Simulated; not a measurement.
CH6BNS, SMILES `CNBS`. Total charge 0; spin multiplicity 1.

| atom | x (Å) | y (Å) | z (Å) |
| --- | --- | --- | --- |
| C1 | 0.385 | 1.514 | 0.017 |
| N2 | 0.263 | 0.151 | 0.476 |
| B3 | -0.328 | -0.893 | -0.225 |
| S4 | -0.395 | -2.556 | 0.510 |
| H5 | -0.132 | 2.212 | 0.683 |
| H6 | 1.432 | 1.824 | -0.054 |
| H7 | -0.061 | 1.598 | -0.974 |
| H8 | 0.654 | -0.013 | 1.391 |
| H9 | -0.791 | -0.695 | -1.308 |
| H10 | -1.026 | -3.143 | -0.516 |

Task: What are the harmonic wavenumbers in cm⁻¹ at PBE0-D4/def2-TZVP (finite differences of forces, unscaled)? (Best estimate.)

Result: The calculation gave: 145, 180, 225, 303, 386, 648, 747, 859, 859, 1005, 1100, 1148, 1175, 1321, 1454, 1485, 1492, 1563, 2631, 2740, 3032, 3085, 3145, 3612.

Task: Is this a minimum?

Result: Yes, all 24 modes are real.

Task: Give the ideal-gas thermochemistry at 298.15 K and 1 bar (rigid rotor, harmonic oscillator; point group Cs, symmetry number 1).

Result: Zero-point energy 205.4 kJ/mol; H(298) − E = 223.2 kJ/mol; entropy 311.7 J/(mol·K), of which translation 162.7, rotation 104.4, vibration 44.7; G(298) − E = 130.2 kJ/mol.

Task: Rotational constants (cm⁻¹)?

Result: 1.188, 0.07856, 0.07472.

Wall-clock times of runs on this molecule (10 atoms): PBE0-D4/def2-TZVP relaxation, 25 s; PBE0-D4/def2-TZVP vibrational analysis, 2.4 min. They ran on 2 threads of Arm Neoverse V1. The hosts were shared, so the times are rough. The program was a development build.
